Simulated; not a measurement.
Task: Isoelectronic series with 36 electrons, each ion in its NIST ground configuration. All-electron calculation, scalar-relativistic Kohn-Sham, r2SCAN, spin-polarised, spherical densities, finite nucleus; meta-GGA in the generalised Kohn-Sham scheme; Fermi nuclear charge, rms radius of each element as measured or else 0.836 A^(1/3) + 0.57 fm. Program: a radial shooting solver on a logarithmic mesh with Libxc functionals. Total energies (hartree) and orbital eigenvalues (hartree) (* marks an orbital that is empty in some or all of the ions):

| ion | configuration | E (hartree) | 5p* | 5s* | 4d* | 4p | 4s |
|---|---|---|---|---|---|---|---|
| Ag11+ | [Kr] | -5279.85522 | -4.52578 | -5.10270 | -7.30864 | -9.64439 | -11.16831 |
| Cs19+ | [Kr] | -7642.7645 | -11.31231 | -12.35227 | -18.03634 | -21.64207 | -24.09310 |
| Eu27+ | [Kr] | -10495.2490 | -20.84092 | -22.47884 | -32.91451 | -37.93059 | -41.60906 |
| Lu35+ | [Kr] | -13867.0391 | -33.12641 | -35.57688 | -51.91753 | -58.57234 | -63.94362 |
| Fr51+ | [Kr] | -22337.2201 | -66.19559 | -71.40364 | -102.3820 | -113.3922 | -124.5837 |
| Am59+ | [Kr] | -27556.0800 | -87.14602 | -94.68337 | -133.9290 | -147.8931 | -164.0376 |
| Lr67+ | [Kr] | -33550.9399 | -111.1831 | -122.1000 | -169.7616 | -187.3910 | -210.7551 |

Estimate the row of Au43+ ([Kr]).

Result: E (hartree) -17797.3190; 5p* -48.22003; 5s* -51.80840; 4d* -75.06130; 4p -83.67776; 4s -91.44195.

Cost: 8 timed runs behind this took 0.15 to 0.18 s of wall time each (median 0.17 s), on one thread (processor not recorded).
